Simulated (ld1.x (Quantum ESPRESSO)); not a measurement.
# Which change was made? (Po, TM)

```json
{
 "Element": "polonium (Po)",
 "Generator": "ld1.x (Quantum ESPRESSO) 7.5",
 "Type": "norm-conserving Troullier–Martins (Kleinman–Bylander form)",
 "Functional": "LDA (PZ)",
 "Relativity": "scalar-relativistic",
 "Frozen core": "[Xe] 4f14 5d10",
 "Valence charge": "6",
 "Reference configuration": "6s1.75 6p4.25",
 "Partial waves": "6s (bound): rc 1.80 bohr; 6d channel at 0.35 Ry: rc 1.85 bohr; 6p (bound): rc 2.40 bohr",
 "Local potential": "the p channel",
 "Core correction": "none"
}
```

Cutoffs, loose and tight: the cutoffs (Ry, on a coarse ladder) from which the occupation-weighted sum of valence levels, in a spherical-Bessel basis at the reference potential, stays within 10 and 1 mRy of its value at 400 Ry. They do not see the model core or the augmentation charge, which bear on the density cutoff. Test errors are all-electron minus pseudo excitation energies from the reference, over the configurations 6s2 6p4; 6s2 6p3; 6s2 6p2; 6s2 6p0; 6s1 6p5; 6s1 6p4; 6s2 6p1 (two spin-polarised tests are not counted in the largest error); variants that change the core or the reference have their own tests.

The base gives: outcome: generated; cutoff, loose: 30 Ry; cutoff, tight: 50 Ry; bound ghosts: d; largest test error (meV): +232.

Task: After one change the result is: outcome: generated; cutoff, loose: 30 Ry; cutoff, tight: 50 Ry; bound ghosts: d; largest test error (meV): -364. Which change was it?
A. type PAW; waves now 6s (bound): rcut 1.55, rcutus 1.80 bohr; 6s channel at -0.65 Ry: rcut 1.55, rcutus 1.80 bohr; 6p (bound): rcut 2.10, rcutus 2.40 bohr; 6p channel at 0.35 Ry: rcut 2.10, rcutus 2.40 bohr; 6d channel at 0.35 Ry: rcut 1.60, rcutus 1.85 bohr; local potential all-electron potential smoothed inside 2.30 bohr (lloc = -1); core correction a·sin(br)/r model core, default radius (ld1.x builds one for every PAW set, though the input has nlcc=.false.); augmentation BESSEL, radius 1.70 bohr
B. wave 6p (bound): rc 2.40 bohr becomes 6p (bound): rc 1.66 bohr
C. core correction a·sin(br)/r model core inside 1.18 bohr

Result: C. The others give: wave 6p (bound): rc 2.40 bohr becomes 6p (bound): rc 1.66 bohr → outcome: generated; cutoff, loose: 45 Ry; cutoff, tight: 140 Ry; bound ghosts: s, d; largest test error (meV): +209 | type PAW; waves now 6s (bound): rcut 1.55, rcutus 1.80 bohr; 6s channel at -0.65 Ry: rcut 1.55, rcutus 1.80 bohr; 6p (bound): rcut 2.10, rcutus 2.40 bohr; 6p channel at 0.35 Ry: rcut 2.10, rcutus 2.40 bohr; 6d channel at 0.35 Ry: rcut 1.60, rcutus 1.85 bohr; local potential all-electron potential smoothed inside 2.30 bohr (lloc = -1); core correction a·sin(br)/r model core, default radius (ld1.x builds one for every PAW set, though the input has nlcc=.false.); augmentation BESSEL, radius 1.70 bohr → outcome: failed: new_paw_hamiltonian: negative rho.

Cost: 4 timed runs behind this (1 unconverged or failed) lasted 0.66 to 2.3 s of wall time each, on one thread (processor not recorded).
